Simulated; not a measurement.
The numbers below are computed, except where a source is named.
Fm+, 99 electrons, occupied as [Rn] 5f12 7s1.

Level of theory: non-relativistic Kohn-Sham, PBE, spin-polarised, spherical densities, point nucleus; open shells are filled with parallel spins first (spin-orbit coupling, left out, can overturn this in heavy ions); relativity is left out, which matters for an element this heavy (a radial shooting solver on a logarithmic mesh with Libxc functionals).

Energy parts (hartree):
part                       energy
total                 -31287.5038
kinetic                31281.7059
electron-nucleus      -74236.9781
Hartree                12167.5650
exchange-correlation    -499.7966

Orbitals (lengths in bohr, moments of r in powers of bohr; r(max) is where P^2 peaks; r(90%) holds 90 % of the orbital's charge):
orbital	occ.	eigenvalue (hartree)	r(max)	<r^2>	r(90%)
1s up	1	-4389.930	0.01004	0.0003050	0.0268
1s down	1	-4389.930	0.01004	0.0003050	0.0268
2s up	1	-774.3553	0.05418	0.004654	0.0965
2s down	1	-774.3540	0.05418	0.004654	0.0965
2p up	3	-751.3478	0.04189	0.003409	0.0855
2p down	3	-751.3470	0.04189	0.003409	0.0855
3s up	1	-200.4534	0.1457	0.02769	0.227
3s down	1	-200.4385	0.1457	0.02768	0.227
3p up	3	-188.9847	0.1362	0.02515	0.219
3p down	3	-188.9710	0.1362	0.02515	0.219
3d up	5	-167.5537	0.1058	0.01887	0.196
3d down	5	-167.5436	0.1058	0.01887	0.196
4s up	1	-52.70652	0.3143	0.1208	0.465
4s down	1	-52.70086	0.3143	0.1207	0.465
4p up	3	-47.25121	0.3102	0.1201	0.468
4p down	3	-47.24517	0.3102	0.1201	0.468
4d up	5	-37.03604	0.2965	0.1167	0.469
4d down	5	-37.02881	0.2965	0.1167	0.469
4f up	7	-22.75247	0.2474	0.1044	0.459
4f down	7	-22.74108	0.2474	0.1044	0.459
5s up	1	-11.58676	0.6321	0.4896	0.931
5s down	1	-11.54170	0.6318	0.4891	0.931
5p up	3	-9.36179	0.6471	0.5268	0.972
5p down	3	-9.31544	0.6468	0.5263	0.972
5d up	5	-5.40946	0.6830	0.6338	1.08
5d down	5	-5.36092	0.6826	0.6335	1.08
5f up	7	-0.75284	0.7929	1.262	1.61
5f down	5	-0.70667	0.7926	1.280	1.63
6s up	1	-1.67015	1.365	2.580	2.17
6s down	1	-1.64123	1.369	2.599	2.18
6p up	3	-1.07206	1.499	3.350	2.50
6p down	3	-1.04771	1.505	3.370	2.51
7s up	1	-0.30061	3.682	19.19	5.96

The highest occupied level is 7s up at -8.180 eV. The spin density at the nucleus is 11.19 e/bohr^3 (1s 0.02, 2s -0.17, 3s -0.36, 4s -0.04, 5s -1.11, 6s 1.50, 7s 11.35). The electron density at the nucleus is 7.238e+05 e/bohr^3. The density falls to 0.001 e/bohr^3 at r = 4.60 bohr. Summed over all electrons, <r^2> = 74.26 bohr^2, which gives a Langevin (diamagnetic) susceptibility term of -58.8 x 10^-6 cm^3/mol. Spin moment in Bohr magnetons: 3.

The run behind this took 0.44 s of wall time on one thread (processor not recorded).
